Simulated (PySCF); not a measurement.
## Two-component Hartree-Fock for No⁵⁸⁺ (nobelium, charge +58)

Start: [Kr] 4d8; 4d3/2 filled at m_j = -3/2, -1/2, +1/2, +3/2; 4d5/2 filled at m_j = -1/2, +1/2, +3/2, +5/2. Calculated with PySCF 2.14 in an even-tempered Gaussian basis (16 s from 9.9 bohr⁻², ratio 2.8; 14 p from 13 bohr⁻², ratio 2.8; 9 d from 13 bohr⁻², ratio 2.8; 3 f from 53 bohr⁻², ratio 3): generalised Hartree-Fock with the X2C-1e Hamiltonian and a Gaussian nucleus; one run each with spin-orbit coupling (SO) switched off, then screened by Boettger's factors.

```json
{"spinor shell": "1s1/2", "electrons": "2", "ε, spin-free (eV)": "-153449.3", "ε, screened SO (eV)": "-153289.9", "weight of nominal j (screened SO)": "1.000", "rms radius, screened SO (bohr)": "0.0129"}
{"spinor shell": "2s1/2", "electrons": "2", "ε, spin-free (eV)": "-32649.2", "ε, screened SO (eV)": "-32596.7", "weight of nominal j (screened SO)": "1.000", "rms radius, screened SO (bohr)": "0.0525"}
{"spinor shell": "2p1/2", "electrons": "2", "ε, spin-free (eV)": "-26745.9", "ε, screened SO (eV)": "-31635.7", "weight of nominal j (screened SO)": "1.000", "rms radius, screened SO (bohr)": "0.0435"}
{"spinor shell": "2p3/2", "electrons": "4", "ε, spin-free (eV)": "-26745.9", "ε, screened SO (eV)": "-25157.8", "weight of nominal j (screened SO)": "1.000", "rms radius, screened SO (bohr)": "0.0545"}
{"spinor shell": "3s1/2", "electrons": "2", "ε, spin-free (eV)": "-10886.3", "ε, screened SO (eV)": "-10867.9", "weight of nominal j (screened SO)": "1.000", "rms radius, screened SO (bohr)": "0.134"}
{"spinor shell": "3p1/2", "electrons": "2", "ε, spin-free (eV)": "-9251.8", "ε, screened SO (eV)": "-10433.9", "weight of nominal j (screened SO)": "1.000", "rms radius, screened SO (bohr)": "0.126"}
{"spinor shell": "3d3/2", "electrons": "4", "ε, spin-free (eV)": "-8033.1", "ε, screened SO (eV)": "-8209.3", "weight of nominal j (screened SO)": "1.000", "rms radius, screened SO (bohr)": "0.126"}
{"spinor shell": "3d5/2", "electrons": "6", "ε, spin-free (eV)": "-8033.1", "ε, screened SO (eV)": "-7903.7", "weight of nominal j (screened SO)": "1.000", "rms radius, screened SO (bohr)": "0.131"}
{"spinor shell": "4s1/2", "electrons": "2", "ε, spin-free (eV)": "-4900.3", "ε, screened SO (eV)": "-4893.6", "weight of nominal j (screened SO)": "1.000", "rms radius, screened SO (bohr)": "0.277"}
{"spinor shell": "4p1/2", "electrons": "2", "ε, spin-free (eV)": "-4309.0", "ε, screened SO (eV)": "-4703.0", "weight of nominal j (screened SO)": "1.000", "rms radius, screened SO (bohr)": "0.273"}
{"spinor shell": "4p3/2", "electrons": "4", "ε, spin-free (eV)": "-4309.0", "ε, screened SO (eV)": "-4172.3", "weight of nominal j (screened SO)": "1.000", "rms radius, screened SO (bohr)": "0.310"}
{"spinor shell": "4d3/2", "electrons": "4", "ε, spin-free (eV)": "-3837.5", "ε, screened SO (eV)": "-3893.9", "weight of nominal j (screened SO)": "0.999", "rms radius, screened SO (bohr)": "0.292"}
{"spinor shell": "4d5/2", "electrons": "4", "ε, spin-free (eV)": "-3837.5", "ε, screened SO (eV)": "-3794.3", "weight of nominal j (screened SO)": "0.999", "rms radius, screened SO (bohr)": "0.301"}
```

Q: Where does 3p3/2 lie, and what is the 3p spin-orbit splitting (screened SO)?

A: At -8849.5 eV, 1584.5 eV above 3p1/2.

```csv
quantity,spin-free,screened SO
E (hartree),-33949.26784,-34130.82043
M_J,4,4
⟨J²⟩,20.000,20.000
⟨L²⟩,12.000,13.722
⟨S²⟩,2.000,2.052
```

Each row is a mean over spinors that exchange with the open shell spreads, by up to 29.814 eV (4p3/2).

Breit and QED terms are absent; they matter most for the inner s and p1/2 levels.

Densities and radii are taken from the X2C orbitals without a picture-change correction, which distorts them close to the nucleus.

Without spin-orbit coupling the j labels of p, d and f shells carry no meaning; the spin-free column gives the mean over the occupied spinors of each nl shell.

Run times: of two timed runs behind this, the shorter needed 6.9 s of wall time and the longer 14 s, on one thread of AMD EPYC 7R13. The hosts were shared, so the times are rough. Work shared with other runs, such as the integrals, isn't counted.
